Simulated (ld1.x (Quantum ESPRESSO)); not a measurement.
**neptunium, TM: configuration errors across variants**

```
Element                 : Np (Z = 93)
Generator               : ld1.x (Quantum ESPRESSO) 7.5
Type                    : norm-conserving Troullier–Martins (Kleinman–Bylander form)
Functional              : revPBE
Relativity              : scalar-relativistic
Frozen core             : [Rn]
Valence charge          : 7
Reference configuration : 5f4 6d1 7s2 7p0
Partial waves           : 7s (bound): rc 2.85 bohr; 6d (bound): rc 3.40 bohr; 5f (bound): rc 1.40 bohr; 7p (bound, empty): rc 4.15 bohr
Local potential         : the p channel
Core correction         : none
```

All-electron excitation energies from the reference (eV): (1) 5f4 6d1 7s1 7p0 6.735; (2) 5f4 6d1 7s0 7p0 18.851; (3) 5f4 6d0 7s0 7p0 37.108; (4) 5f4 6d1 7s1.5 7p0 2.732; (5) 5f4 6d0 7s2 7p1 1.539; (6) 5f4 6d1 7s1 7p1 3.248.

Tests that are not counted but printed errors over 1 eV. “base”: 5f5 6d0 7s2 7p0 (solver errors, printed error -280 eV). “core correction a·sin(br)/r model core inside 0.56 bohr”: 5f5 6d0 7s2 7p0 (solver errors, printed error -291 eV). “core correction a·sin(br)/r model core inside 1.18 bohr”: 5f5 6d0 7s2 7p0 (solver errors, printed error -291 eV). “core correction a·sin(br)/r model core inside 1.32 bohr”: 5f5 6d0 7s2 7p0 (solver errors, printed error -291 eV). “core correction a·sin(br)/r model core inside 1.70 bohr”: 5f5 6d0 7s2 7p0 (solver errors, printed error -290 eV).

2 further variants failed, have other tests or too few solved ones, and are left out.

Errors AE − PS in meV (a dash: test not solved or not reliable):

```csv
change,(1),(2),(3),(4),(5),(6),bound ghosts
base,-1.6,+114,+414,-2.3,+19,+0.4,none
core correction a·sin(br)/r model core inside 0.56 bohr,-15,-104,-359,-3.4,-55,-13,none
core correction a·sin(br)/r model core inside 1.18 bohr,-15,-104,-358,-3.4,-55,-13,none
core correction a·sin(br)/r model core inside 1.32 bohr,-15,-104,-358,-3.4,-55,-13,none
core correction a·sin(br)/r model core inside 1.70 bohr,-15,-104,-359,-3.4,-55,-13,none
```

Give the same row for: core correction a·sin(br)/r model core inside 1.00 bohr.

-15, -104, -359, -3.4, -55, -13; bound ghosts: none. Not counted: 5f5 6d0 7s2 7p0 (solver errors, printed error -291 eV).

Time and hardware: 6 timed runs behind this took 2.5 to 2.8 s of wall time each (median 2.6 s), on one thread (processor not recorded).
